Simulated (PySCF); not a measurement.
# NMR problem set

PySCF 2.14.0 with density-fitted response routines calculation with shieldings: GIAO PBE0/pcSseg-1 and GFN2-xTB structure; no solvent, no relativistic terms, rapidly exchanging positions averaged, single conformer.

Shifts are taken against calculated references (same method and geometry level): TMS for 1H and 13C. Splittings of carbon signals by F and P are missing where no couplings were computed. Where no couplings were computed, multiplicities follow the n + 1 count of equivalent neighbours, and m marks all less simple cases (inequivalent or close neighbours, rings, F or P nearby). Shifts are as computed. Against solution values, carbons near 30 ppm lie about +3 ppm off and those near 130 ppm about +5 ppm; carbons on Cl a further +6 ppm. Of 1211 compounds with measured shifts, 218 miss one by over three times the rms of a fit or turn the order of signals round; such compounds aren't used in these exercises. Carbons bonded to Cl come out too deshielded.

Q: C$_{4}$H$_{3}$F$_{5}$O. 1H NMR (500 MHz, computed): δ 3.20 (m, 1H), 3.05 (m, 1H), 2.81 (m, 1H). 13C{1H} NMR (computed): δ 128.6 (C), 119.7 (C), 49.3 (CH), 41.5 (CH2). Identify the compound.

A: SMILES FC(F)(F)C(F)(F)[C@@H]1CO1. Rings plus π bonds: 1 (1 ring in the answer). 4 carbon signals for 4 carbons: no two carbons are equivalent. Carbon types of the structure: 2 × C, 1 × CH, 1 × CH2, which accounts for all hydrogens. δC 128.6: CF3 carbon; 3 electronegative neighbours deshield it. δC 119.7: fully substituted sp3 carbon bonded to 2 F; 2 electronegative neighbours deshield it. δC 49.3, 41.5: epoxide ring carbon; deshielded by the electronegative neighbour. δH 3.20, 3.05, 2.81: hydrogen on an epoxide ring carbon; its carbon carries O, an electronegative neighbour.

This is the structure that produced the data.

Q: C$_{4}$H$_{3}$Cl$_{2}$F$_{3}$. 1H NMR (400 MHz, computed): δ 6.70 (d, 1H), 6.34 (m, 1H), 5.90 (m, 1H). 13C{1H} NMR (computed): δ 149.4, 131.2, 126.6, 80.4. Give a structure.

A: SMILES FC(F)(F)/C=C\C(Cl)Cl. Rings plus π bonds: 1 (no ring in the answer). 4 carbon signals for 4 carbons: no two carbons are equivalent. Carbon types of the structure: 1 × C, 3 × CH, which accounts for all hydrogens. δC 149.4, 126.6: alkene CH; an sp2 carbon of a C=C bond. δC 131.2: CF3 carbon; 3 electronegative neighbours deshield it. δC 80.4: allylic sp3 CH bonded to 2 Cl; 2 electronegative neighbours deshield it. δH 6.70: hydrogen on an allylic sp3 CH bonded to 2 Cl; its carbon carries Cl, an electronegative neighbour.

The shifts were computed for this structure.

Run times: of two timed runs behind this (PBE0/pcSseg-1 NMR shielding; inputs of 12 to 13 atoms), the shorter needed 23 s of wall time and the longer 46 s, on one thread (processor not recorded).
